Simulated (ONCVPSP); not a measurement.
# Building the ONCV potential for Pa (Z = 91) (PBEsol, fully relativistic).

ONCVPSP 4.0.1 was run on this input:

```
# ATOM AND REFERENCE CONFIGURATION
# atsym  z   nc   nv     iexc    psfile
  Pa 91.00   13    5  -116133      upf
#
#   n    l    f
    1    0    2.00
    2    0    2.00
    2    1    6.00
    3    0    2.00
    3    1    6.00
    3    2   10.00
    4    0    2.00
    4    1    6.00
    4    2   10.00
    4    3   14.00
    5    0    2.00
    5    1    6.00
    5    2   10.00
    5    3    1.00
    6    0    2.00
    6    1    6.00
    6    2    2.00
    7    0    2.00
#
# PSEUDOPOTENTIAL AND OPTIMIZATION
# lmax
    3
#
#   l,   rc,      ep,       ncon, nbas, qcut
    0    1.90    0.00    4    6    5.00
    1    2.30    0.00    3    7    4.60
    2    4.00    0.00    4    9    4.60
    3    1.50    0.00    4    8   11.70
#
# LOCAL POTENTIAL
# lloc, lpopt,  rc(5),   dvloc0
    4    5    1.50    0.00
#
# VANDERBILT-KLEINMAN-BYLANDER PROJECTORs
# l, nproj, debl
    0    2    0.30
    1    2    2.60
    2    2    3.40
    3    2    1.70
#
# MODEL CORE CHARGE
# icmod, fcfact, rcfact
    2    0.40    1.15
#
# LOG DERIVATIVE ANALYSIS
# epsh1, epsh2, depsh
   -3.00    5.00    0.02
#
# OUTPUT GRID
# rlmax, drl
    6.00    0.01
#
# TEST CONFIGURATIONS
# ncnf
    4
# nvcnf
#   n    l    f
    5
    5    3    2.00
    6    0    2.00
    6    1    6.00
    6    2    1.00
    7    0    2.00
#
    5
    5    3    2.00
    6    0    2.00
    6    1    6.00
    6    2    1.00
    7    0    1.00
#
    5
    5    3    2.00
    6    0    2.00
    6    1    6.00
    6    2    1.00
    7    0    0.00
#
    5
    5    3    1.00
    6    0    2.00
    6    1    6.00
    6    2    1.00
    7    0    2.00
#
```

Command:

```bash
oncvpspr.x < Pa.dat > Pa.out
```

The program printed (shortened: citation, most of the input echo, consistency checks and plot data are left out):

```
ONCVPSP  (Optimized Norm-Conservinng Vanderbilt PSeudopotential)
relativistic version 4.0.1

test_data: must have ncon+3 <= nbas <= ncon+5, l=   0
 for nproj=2
ERROR: test_data found   1 ERROR; stopping
```

The run stopped because the input breaks a rule of the program on the basis size: nbas must lie between ncon + 3 and ncon + 5.

The run took about 0.01 s on one core of a shared server CPU.
